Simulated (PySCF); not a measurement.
Al(H)2(OH)(OH2) (AlH5O2), SMILES O.[OH][AlH2] (of its parts, which are bonded in the computed structure), neutral, multiplicity 1.

Geometry: r2SCAN-D4/def2-TZVP.

Calculation: TDDFT-LC-ωPBE/def2-SVPD run with PySCF 2.14.0.

Vertical excitations. The molecule is in vacuum.

Question: Estimate the UV-visible absorptions. (Estimate from the structure and the level; the computed values follow.)

Answer: 
```csv
state,energy (eV),λ (nm),f,main pairs
S1,6.83,182,0.009,"HOMO→LUMO+1 58 %, HOMO→LUMO 19 %"
S2,7.24,171,0.026,"HOMO→LUMO 53 %, HOMO→LUMO+2 14 %, HOMO→LUMO+1 13 %"
S3,8.12,153,0.088,"HOMO−1→LUMO+1 33 %, HOMO−2→LUMO 12 %, HOMO−1→LUMO+2 11 %, HOMO−1→LUMO 11 %"
S4,8.17,152,0.012,"HOMO→LUMO+2 50 %, HOMO→LUMO+3 15 %, HOMO→LUMO 13 %, HOMO→LUMO+1 8 %"
S5,8.43,147,0.125,"HOMO−1→LUMO 25 %, HOMO−2→LUMO+1 16 %, HOMO→LUMO+4 13 %, HOMO−2→LUMO 11 %"
S6,8.59,144,0.271,"HOMO−1→LUMO+1 27 %, HOMO−1→LUMO 24 %, HOMO→LUMO+3 12 %, HOMO→LUMO+2 7 %"
S7,8.72,142,0.129,"HOMO−2→LUMO+1 27 %, HOMO→LUMO+3 21 %, HOMO−2→LUMO 16 %, HOMO→LUMO+2 5 %"
S8,8.89,139,0.103,"HOMO→LUMO+3 23 %, HOMO−2→LUMO 22 %, HOMO−1→LUMO+1 10 %, HOMO−2→LUMO+1 10 %"
S9,9.45,131,0.024,HOMO→LUMO+4 51 %
S10,9.55,130,0.074,"HOMO→LUMO+5 37 %, HOMO−3→LUMO+1 8 %, HOMO−2→LUMO+3 7 %, HOMO→LUMO+7 6 %"
T1,6.23,199,0,"HOMO→LUMO+1 55 %, HOMO→LUMO 12 %, HOMO→LUMO+3 11 %"
T2,6.86,181,0,"HOMO→LUMO 39 %, HOMO→LUMO+2 17 %, HOMO→LUMO+3 13 %, HOMO→LUMO+1 8 %"
T3,7.41,167,0,"HOMO→LUMO+3 21 %, HOMO→LUMO 14 %, HOMO→LUMO+5 10 %, HOMO−1→LUMO 6 %"
T4,7.51,165,0,"HOMO−1→LUMO+1 44 %, HOMO−1→LUMO+2 8 %, HOMO→LUMO+4 8 %, HOMO−2→LUMO 7 %"
```
Triplets are in the Tamm–Dancoff approximation, which puts them higher than full response would, so one can lie above its singlet here.
